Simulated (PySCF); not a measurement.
Ligand exchange on a metal centre used in film growth or etching (Ti CH3-Br). Gas-phase values, no solvent. One relaxed conformer stands for each flexible species; it need not be the lowest.

The charge on the central atom (meta-Löwdin) from two functionals at the same geometries (PBE-D3(BJ)/def2-SVP), both in PySCF: PBE-D3(BJ)/def2-TZVP and TPSSh-D3(BJ)/def2-TZVP. 

```tsv
species	PBE-D3(BJ)/def2-TZVP (e)	TPSSh-D3(BJ)/def2-TZVP (e)
0 of 4 CH3 replaced by Br ([Ti(CH3)4])	1.21	1.29
1 of 4 CH3 replaced by Br ([Ti(CH3)3(Br)])	1.17	1.26
2 of 4 CH3 replaced by Br	1.11	1.20
3 of 4 CH3 replaced by Br	1.03	1.13
4 of 4 CH3 replaced by Br ([Ti(Br)4])	0.96	1.05
```

Over these rows, drawn at random from the members with no instability flagged (it was tested for open shells, ions and some series alone), PBE minus TPSSh-D3(BJ): mean -0.09 e, from -0.10 e to -0.09 e.
